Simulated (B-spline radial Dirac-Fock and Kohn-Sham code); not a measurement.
**How the binding energies of Es²⁰⁺ add up**

System: einsteinium as Es²⁰⁺ in the configuration [Xe] 4f14 5d10 6s1; nuclear rms radius 5.8505 fm (A = 252).

Calculated with an atomic code on a B-spline grid, using Dirac-Fock energy differences between relaxed states, corrected for Breit and QED terms. Correlation energy is missing from these numbers. Energies are counted from the vacuum level. Subshells whose hole state is unreliable or did not converge are left out.

All terms are in eV, carry their sign (relaxation lowers the binding energy) and add up to the binding energy; ⟨r⟩ is the mean radius of the orbital in the initial state.

| subshell | −ε (Koopmans) | relaxation | Gaunt | retardation | self-energy | vacuum polarisation | binding energy | ⟨r⟩ (bohr) |
| --- | --- | --- | --- | --- | --- | --- | --- | --- |
| 1s | 139916.1 | -102.49 | -689.56 | 67.24 | -463.38 | 129.65 | 138857.6 | 0.012 |
| 2s | 27454.3 | -57.37 | -87.60 | 7.05 | -79.87 | 21.85 | 27258.4 | 0.050 |
| 2p1/2 | 26534.0 | -63.74 | -146.54 | 13.05 | -10.16 | 3.38 | 26330.0 | 0.040 |
| 2p3/2 | 20980.0 | -55.96 | -88.97 | 22.13 | -7.44 | -0.62 | 20849.2 | 0.052 |
| 3s | 7515.5 | -28.99 | -18.07 | 1.52 | -18.77 | 5.18 | 7456.4 | 0.131 |
| 3p1/2 | 7094.7 | -30.69 | -29.82 | 2.12 | -2.89 | 0.89 | 7034.3 | 0.123 |
| 3p3/2 | 5778.3 | -26.53 | -17.62 | 4.61 | -2.04 | -0.20 | 5736.5 | 0.143 |
| 3d3/2 | 5128.1 | -30.47 | -13.27 | 1.34 | 1.11 | -0.22 | 5086.6 | 0.123 |
| 3d5/2 | 4875.0 | -29.15 | -9.41 | 1.46 | 0.49 | -0.21 | 4838.2 | 0.129 |
| 4s | 2366.2 | -10.32 | -4.47 | 0.39 | -5.15 | 1.43 | 2348.1 | 0.283 |
| 4p1/2 | 2170.8 | -10.38 | -7.40 | 0.51 | -0.69 | 0.24 | 2153.0 | 0.280 |
| 4p3/2 | 1809.2 | -8.43 | -3.98 | 1.17 | -0.47 | -0.07 | 1797.4 | 0.317 |
| 4d3/2 | 1501.9 | -8.85 | -2.46 | 0.22 | 0.35 | -0.07 | 1491.1 | 0.311 |
| 4d5/2 | 1436.8 | -8.30 | -1.51 | 0.26 | 0.19 | -0.07 | 1427.4 | 0.322 |
| 4f5/2 | 1031.3 | -9.40 | -0.21 | -0.08 | 0.33 | -0.06 | 1021.9 | 0.305 |
| 4f7/2 | 1013.6 | -9.11 | 0.23 | -0.07 | 0.26 | -0.05 | 1004.8 | 0.310 |
| 5p1/2 | 796.9 | -1.91 | -1.91 | 0.13 | -0.16 | 0.06 | 793.1 | 0.586 |
| 5p3/2 | 698.7 | -1.42 | -1.00 | 0.32 | -0.10 | -0.03 | 696.5 | 0.652 |
| 5d3/2 | 567.8 | -1.29 | -0.50 | 0.05 | 0.11 | -0.02 | 566.1 | 0.692 |
| 5d5/2 | 551.7 | -1.15 | -0.28 | 0.06 | 0.07 | -0.02 | 550.4 | 0.712 |
| 6s | 422.2 | -0.29 | -0.42 | 0.04 | -0.50 | 0.14 | 421.2 | 1.045 |

For the deepest level, K (1s), the Breit terms make up -0.448 % of the binding energy, QED -0.240 % and orbital relaxation -0.074 %.

Spin-orbit splittings: 2p 5480.9 eV, 3p 1297.8 eV, 3d 248.3 eV, 4p 355.6 eV, 4d 63.65 eV, 4f 17.09 eV, 5p 96.63 eV, 5d 15.68 eV.

Going to the tabulated ground configuration of the next ion removes an electron from P1 (6s), computed at 421.2 eV. NIST lists 421 ± 4 eV as the ionisation energy of this species (theoretical), -0.18 eV from the computed value, within the stated uncertainty.
